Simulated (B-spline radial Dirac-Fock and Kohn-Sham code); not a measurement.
## Scattering functions of Fr⁵¹⁺

System: the Fr⁵¹⁺ ion in the configuration 1s2 2s2 2p6 3s2 3p6 3d10 4s2 4p6.

Calculated with an atomic code on a B-spline grid, using Dirac-Fock orbitals of the configuration average with a finite nucleus. f₀ is the Fourier transform of the spherical electron density, S the Waller-Hartree incoherent function, and s = sin θ/λ.

```csv
s (Å⁻¹),f₀,S
0,36.000,0.000
0.05,35.973,0.027
0.06,35.961,0.039
0.08,35.931,0.069
0.1,35.892,0.108
0.13,35.818,0.181
0.16,35.724,0.273
0.2,35.571,0.423
0.25,35.334,0.654
0.32,34.920,1.050
0.4,34.339,1.595
0.5,33.466,2.387
0.64,32.018,3.641
0.8,30.133,5.179
1.01,27.478,7.219
1.27,24.221,9.628
1.6,20.558,12.397
2.02,16.911,15.358
2.54,13.615,18.207
3.2,10.453,21.102
4.03,7.581,24.117
5.08,5.619,27.038
6.4,4.563,29.562
```

f₀ starts at the number of electrons, 36, and has fallen to half at s ≈ 1.89 Å⁻¹. The sum of ⟨r²⟩ over the electrons is 1.472 bohr².
